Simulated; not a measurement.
Question: Species: the berkelium ion Bk+. Configuration: [Rn] 5f8 7s1 7p1 (not the ground configuration). Calculated with a radial shooting solver on a logarithmic mesh with Libxc functionals: scalar-relativistic Kohn-Sham, r2SCAN, spin-polarised, spherical densities, finite nucleus; open shells are filled with parallel spins first (spin-orbit coupling, left out, can overturn this in heavy ions); meta-GGA in the generalised Kohn-Sham scheme; Fermi nuclear charge, rms radius 5.82 fm (estimated from 0.836 A^(1/3) + 0.57 fm). Some entries of the table are withheld. Estimate them.

orbital  occ.  eigenvalue (eV)  <1/r> (bohr^-1)
1s up       1        -132215.6            135.3
1s down     1        -132215.5            135.3
2s up       1        -25285.52            31.95
2s down     1        -25285.52            31.95
2p up       3        -20602.04            25.86
2p down     3        -20602.02            25.86
3s up       1        -6518.528            11.73
3s down     1        -6517.422            11.73
3p up       3        -5230.503            10.03
3p down     3        -5229.335            10.03
3d up       5        -4198.267            9.234
3d down     5        -4197.375            9.235
4s up       1        -1730.329            5.129
4s down     1        -1729.808            5.127
4p up       3        -1309.098            4.455
4p down     3        -1308.770            4.453
4d up       5        -914.2103            4.019
4d down     5        -913.7929            4.018
4f up       7        -508.1765            3.676
4f down     7        -507.2637            3.676
5s up       1        -405.4150            2.336
5s down     1        -402.3413            2.348
5p up       3        -273.0345            2.002
5p down     3        -268.7692            2.014
5d up       5        -140.1245            1.681
5d down     5        -134.9608            1.690
6s up       1         -70.1795            1.011
6s down     1         -66.1203           0.9901
6p up       3              (1)           0.7977
6p down     3              (2)           0.7784
5f up       7         -18.7429            1.148
5f down     1         -13.7744            1.124
7s up       1         -12.2733              (3)
7s down     0          -9.2455              (4)
7p up       1          -7.1732           0.2801

Answer: 
(1) 6p up eigenvalue (eV): -37.6313
(2) 6p down eigenvalue (eV): -34.9478
(3) 7s up <1/r> (bohr^-1): 0.3629
(4) 7s down <1/r> (bohr^-1): 0.3627

Time and hardware: the calculation behind this took 0.37 s on one thread (processor not recorded).
